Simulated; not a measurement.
Lr80+, 23 electrons, occupied as [Ar] 3d5.

Method: scalar-relativistic Kohn-Sham, PBE, spin-unpolarised, spherical densities, point nucleus; computed with a radial shooting solver on a logarithmic mesh with Libxc functionals.

Energy parts (eV):
| part | energy |
|---|---|
| total | -817142.86 |
| kinetic | 1068583.45 |
| electron-nucleus | -1963308.21 |
| Hartree | 86421.34 |
| exchange-correlation | -8839.43 |

Orbitals (lengths in bohr, moments of r in powers of bohr; <r^-3> diverges for s and p1/2):
orbital  occ.  eigenvalue (eV)  <r^-3>      <r^2>      <r>
1s          2        -161071.1       -  0.0001854  0.01137
2s          2        -36767.15       -   0.002706  0.04755
2p          6        -30397.41   79140   0.002604  0.04604
3s          2        -13879.77       -    0.01641   0.1197
3p          6        -12100.97   22130    0.01812   0.1250
3d          5        -10985.04    2221    0.01478   0.1131

The highest occupied level is 3d at -10985.0 eV. For comparison, the ionisation energy in NIST's Atomic Spectra Database is 10920 eV (theoretical). In exact Kohn-Sham theory the highest level is minus the ionisation energy, but local and semilocal functionals leave it too shallow, through self-interaction and a potential that decays too fast; potentials with the right tail come closer. The density falls to 0.001 e/bohr^3 at r = 0.43 bohr.

Beside tabulated values, note that spin-unpolarised runs miss the spin-polarisation part of the exchange energy of open shells, and scalar-relativistic runs lack spin-orbit coupling.

Time and hardware: the run behind this took 0.08 s of wall time on one thread (processor not recorded).
